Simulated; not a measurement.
An input meant for SiMo2 (charge 0, singlet).

```yaml
crystal:
  periodic: [false, false, false]
  atoms:
    - {symbol: Mo, position_ang: [0.255882, -0.368974, -1.152287]}
    - {symbol: Mo, position_ang: [-1.187664, -0.252123, 0.235109]}
    - {symbol: Si, position_ang: [0.931782, 0.621106, 0.917178]}
basis:
  gaussian: {orbitals: STO-3G}
hamiltonian: {xc: {name: CCSD(T)}}
scf: {omitted_lower_state_checks: [starts]}
```

```sh
$ dft run in.yaml --threads 4 --pin off --events-out ev --progress --plain --max-ram 3916MiB
```

Predict how the program answers.

The program refused the input. The method's name isn't one that the program takes here.
```
Error: YAML parse error: error: line 9 column 19: hamiltonian.xc: no functional is named "CCSD(T)"; the names, which are not case-sensitive, are SVWN5, SPW92, PBE, PBE0, PBEsol, revPBE, revPBE0, RPBE, rPW86-PBE, HSE06, wPBEh, LC-wPBE, HISS, HF, BLYP, B3LYP, B3LYP5, BHLYP, CAM-B3LYP, r2SCAN, r2SCANh, r2SCAN0, r2SCAN50, B97, wB97, wB97X, wB97X-V, B97M-V, wB97M-V, B2PLYP, B2GP-PLYP, PBE0-DH, PBE-QIDH
 7 | basis:
 8 |   gaussian: {orbitals: STO-3G}
 9 | hamiltonian: {xc: {name: CCSD(T)}}
10 | scf: {omitted_lower_state_checks: [starts]}
```

Cost: the run behind this (3 atoms in its input) lasted 0.05 s of wall time on 4 threads of AMD EPYC 7B13. The host was shared, and the program was a development build.
